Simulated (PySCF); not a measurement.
Highest harmonic wavenumber (cm⁻¹) of eight halogen compounds: PBE-D3(BJ) beside B3LYP-D3(BJ), computed with PySCF for isolated molecules in the bases named; differences from unrounded values. The eight are the first of their class met in an unordered collection, after screening for sound electronic states; none was chosen by its value. Each level has its own optimised geometry.

```csv
molecule,basis,B3LYP-D3(BJ)
"C3H4ClF, SMILES F/C(=C\C)Cl",def2-SVP,3204
"C5H5F, SMILES C=C=C/C=C/F",def2-SVP,3195
"(E)-1-bromo-2-fluoroprop-1-ene (C3H4BrF), SMILES C/C(F)=C\Br",def2-SVP,3232
"C5H7F, SMILES F[C@@H](C#C)CC",def2-SVP,3469
"(E)-1,2-dichloro-1,2-difluoroethene (C2Cl2F2), SMILES F/C(Cl)=C(/F)Cl",def2-SVP,1781
"(Z)-1-bromobut-1-en-3-yne (C₄H₃Br), SMILES C#C/C=C\Br",def2-SVP,3471
"C3H4BrF, SMILES FC1(Br)CC1",def2-SVP,3240
"trans-1,3,3,3-tetrafluoropropene (C₃H₂F₄), SMILES F/C=C/C(F)(F)F",def2-SVP,3217
```

Q: Estimate the PBE-D3(BJ) values and say how PBE-D3(BJ) differs from B3LYP-D3(BJ) over the set. (The exact figures need the calculation; the answer reports its results.)

A: 
| molecule | PBE-D3(BJ) | difference |
|---|---|---|
| C3H4ClF, SMILES F/C(=C\C)Cl | 3140 | -64 |
| C5H5F, SMILES C=C=C/C=C/F | 3124 | -72 |
| (E)-1-bromo-2-fluoroprop-1-ene (C3H4BrF), SMILES C/C(F)=C\Br | 3164 | -69 |
| C5H7F, SMILES F[C@@H](C#C)CC | 3406 | -64 |
| (E)-1,2-dichloro-1,2-difluoroethene (C2Cl2F2), SMILES F/C(Cl)=C(/F)Cl | 1722 | -59 |
| (Z)-1-bromobut-1-en-3-yne (C₄H₃Br), SMILES C#C/C=C\Br | 3407 | -63 |
| C3H4BrF, SMILES FC1(Br)CC1 | 3178 | -62 |
| trans-1,3,3,3-tetrafluoropropene (C₃H₂F₄), SMILES F/C=C/C(F)(F)F | 3153 | -64 |
PBE-D3(BJ) lies below B3LYP-D3(BJ) in 8 and above it in 0 of the eight; the mean signed difference is -65 and the largest -72 cm⁻¹.
